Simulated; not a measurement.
The same ligand exchange along the group B, Al, Ga, In.

Computed with an electronic-structure code on PBE0-D4/def2-TZVP structures; ΔE is electronic, products minus reactants. CCSD(T)/CBS adds triple-zeta CCSD(T) − MP2 to the extrapolated MP2 energy (def2 sets, frozen cores). This one scheme is used for every species. Functionals use def2-TZVPP. def2 core potentials past Kr. For Ga, In outer-core shells are correlated without core-valence functions, which leaves a few kJ/mol of doubt a bond. Scalar relativity is left out up to krypton. One conformer a species, not always the lowest.

| reaction | CCSD(T)/CBS(def2) (eV) |
| --- | --- |
| `FB(F)O[SiH3]` + `N=C=O` → `O=C=N[SiH3]` + `OB(F)F` | ? |
| `[F][Al]([F])[O][SiH3]` + `N=C=O` → `O=C=N[SiH3]` + `[OH][Al]([F])[F]` | 0.21 |
| `[F][Ga]([F])[O][SiH3]` + `N=C=O` → `O=C=N[SiH3]` + `[OH][Ga]([F])[F]` | 0.10 |
| `[F][In]([F])[O][SiH3]` + `N=C=O` → `O=C=N[SiH3]` + `[OH][In]([F])[F]` | 0.12 |

**Question.** Fill in the missing values. (Estimate.)

**Answer.** Computed: `FB(F)O[SiH3]` + `N=C=O` → `O=C=N[SiH3]` + `OB(F)F`: +0.01 eV.

Largest T1 diagnostic: 0.018, for `N=C=O`.

Wall-clock times of runs on species here (4 to 8 atoms): PBE0-D4/def2-TZVPP single point (10 runs), 0.75 to 4.8 s each; PBE0-D4/def2-TZVP vibrational analysis (10 runs), 16 s to 2.2 min each. They ran on 2 to 4 threads of various AMD EPYC, Arm Neoverse and Intel Xeon processors (where recorded). Some hosts were shared, and the program was a development build.
